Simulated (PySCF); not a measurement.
Several orderings of computed values.

Species are written as SMILES; each is one conformer at its optimised geometry, gas phase, non-relativistic unless stated. Electronic properties by PySCF.

The conformers computed, where there is a choice (atom-mapped SMILES and torsion angles):
- `[NH2:1][C:2](=[O:3])[SiH2:4]`: H–N1–C2–O3 4°, H–N1–C2–O3 175°
- `[CH:1]#[C:2][C:3](=[C:4]=[C:5][CH3:6])/[CH:7]=[CH:8]\[CH3:9]`: C2–C3–C7–C8 177°
- `[CH2:1][O:2][CH2:3][n:4]1[cH:5][n:6][c:7]([Cl:8])[n:9]1`: C1–O2–C3–N4 -68°, O2–C3–N4–C5 93°
- `[H]/[N:5]=[C:4](/[C:2]([CH3:1])[F:3])[CH:6]([F:7])[F:8]`: C1–C2–C4–N5 2°, C2–C4–C6–F7 75°
- `[H]/[C:1]=[C:2](/[Cl:3])[C:4](=[O:5])[SiH3:6]`: C1–C2–C4–O5 0°
- `[H]/[C:1]=[CH:2]\[C:3]1=[CH:4][CH:5]=[CH:6]/[C:7]1=[CH:8]/[CH3:9]`: C1–C2–C3–C4 -35°

(1) Rank by isotropic g value, lowest first (unrestricted B3LYP/pcH-1, mean-field spin–orbit at GFN2-xTB geometries).
A. `[H]/N=C(/[C](C)F)C(F)F` [radical]
B. `C=C[C]=CC#CC1CC1` [radical]
C. `n1cn(CO[CH2])nc1Cl` [radical]
D. `[C](=C=C(C#C)/C=C\C)C` [radical]
E. `[H]/[C]=C(/Cl)C(=O)[SiH3]` [radical]
F. `NC(=O)[SiH2]` [radical]

(2) Give the two extremes of that set as shifts from the free-electron value 2.002319.

(3) Rank by smallest rotational constant, lowest first (GFN2-xTB).
A. `[H]/N=C(/[C](C)F)C(F)F` [radical]
B. `[H]/[C]=C\C1=CC=C/C1=C/C` [radical]
C. `C=C1C=CC=C1[C]=CC` [radical]
D. `O=C([SiH2])N` [radical]
E. `C[C]=C=C(C#C)/C=C\C` [radical]

Results:

(1) E (2.00159), B (2.00241), D (2.00268), C (2.00322), F (2.00355), A (2.00412).

(2) `[H]/[C]=C(/Cl)C(=O)[SiH3]` [doublet state]: -720 ppm; `[H]/N=C(/[C](C)F)C(F)F` [doublet state]: +1800 ppm.

(3) E (0.749 GHz), C (0.845 GHz), B (0.977 GHz), A (1.140 GHz), D (3.281 GHz).

Run times: 8 timed runs behind this (inputs of 8 to 18 atoms) took 12 s to 1.8 min of wall time each (median 88 s), on one thread of various Arm Neoverse processors. The hosts were shared with other jobs, which can slow a run.
